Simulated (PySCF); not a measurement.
diethyl ether cation (C4H10O), SMILES O(CC)CC (connectivity only; charge and spin as stated), charge +1, multiplicity 2. Atoms are numbered in the order given.

```xyz
15

C     -0.2710     2.3082    -0.0405
C      0.6396     1.0472    -0.1630
O      0.0000     0.0000     0.5300
C     -0.6396    -1.0472    -0.1630
C      0.2710    -2.3082    -0.0405
H     -1.2151     2.1407    -0.5758
H     -0.4583     2.5498     1.0131
H      0.2972     3.1222    -0.5161
H      0.8128     0.7698    -1.2129
H      1.5725     1.2406     0.3923
H     -0.8128    -0.7698    -1.2129
H     -1.5725    -1.2406     0.3923
H     -0.2972    -3.1222    -0.5161
H      0.4583    -2.5498     1.0131
H      1.2151    -2.1407    -0.5758
```
Charge +1, spin multiplicity 2.

The structure is a stationary point at TPSSh-D3(BJ)/def2-SVP. The spin state was assumed, not searched. One conformer was computed; it need not be the lowest.

Two levels are set side by side: PBE/pcH-1 (PySCF) and B3LYP/pcH-1 (PySCF). Contact hyperfine couplings, same geometry. Differences are taken from unrounded values.

```tsv
quantity	PBE
A(iso) of 13C, atom C1 (MHz)	32.9
A(iso) of 13C, atom C2 (MHz)	-19.0
A(iso) of 17O, atom O3 (MHz)	-36.5
A(iso) of 13C, atom C4 (MHz)	-19.0
A(iso) of 13C, atom C5 (MHz)	32.9
A(iso) of 1H, atom H6 (MHz)	3.8
A(iso) of 1H, atom H7 (MHz)	-8.3
A(iso) of 1H, atom H8 (MHz)	39.2
A(iso) of 1H, atom H9 (MHz)	9.3
A(iso) of 1H, atom H10 (MHz)	102.4
A(iso) of 1H, atom H11 (MHz)	9.3
A(iso) of 1H, atom H12 (MHz)	102.4
A(iso) of 1H, atom H13 (MHz)	39.2
A(iso) of 1H, atom H14 (MHz)	-8.3
A(iso) of 1H, atom H15 (MHz)	3.8
```

These are the PBE values. What does B3LYP give? (Estimate from the structure and the level; the computed values follow.)


```json
[
 {"quantity": "A(iso) of 13C, atom C1 (MHz)", "B3LYP": "36.3", "PBE minus B3LYP": "-3.3"},
 {"quantity": "A(iso) of 13C, atom C2 (MHz)", "B3LYP": "-25.3", "PBE minus B3LYP": "6.4"},
 {"quantity": "A(iso) of 17O, atom O3 (MHz)", "B3LYP": "-61.0", "PBE minus B3LYP": "24.6"},
 {"quantity": "A(iso) of 13C, atom C4 (MHz)", "B3LYP": "-25.3", "PBE minus B3LYP": "6.4"},
 {"quantity": "A(iso) of 13C, atom C5 (MHz)", "B3LYP": "36.3", "PBE minus B3LYP": "-3.3"},
 {"quantity": "A(iso) of 1H, atom H6 (MHz)", "B3LYP": "-0.1", "PBE minus B3LYP": "3.9"},
 {"quantity": "A(iso) of 1H, atom H7 (MHz)", "B3LYP": "-8.5", "PBE minus B3LYP": "0.2"},
 {"quantity": "A(iso) of 1H, atom H8 (MHz)", "B3LYP": "35.7", "PBE minus B3LYP": "3.5"},
 {"quantity": "A(iso) of 1H, atom H9 (MHz)", "B3LYP": "11.9", "PBE minus B3LYP": "-2.6"},
 {"quantity": "A(iso) of 1H, atom H10 (MHz)", "B3LYP": "101.0", "PBE minus B3LYP": "1.4"},
 {"quantity": "A(iso) of 1H, atom H11 (MHz)", "B3LYP": "11.9", "PBE minus B3LYP": "-2.6"},
 {"quantity": "A(iso) of 1H, atom H12 (MHz)", "B3LYP": "101.0", "PBE minus B3LYP": "1.4"},
 {"quantity": "A(iso) of 1H, atom H13 (MHz)", "B3LYP": "35.7", "PBE minus B3LYP": "3.5"},
 {"quantity": "A(iso) of 1H, atom H14 (MHz)", "B3LYP": "-8.5", "PBE minus B3LYP": "0.2"},
 {"quantity": "A(iso) of 1H, atom H15 (MHz)", "B3LYP": "-0.1", "PBE minus B3LYP": "3.9"}
]
```

Rough cost on one machine, each run with all the roots and properties that it gave: B3LYP against PBE within a factor of 2.
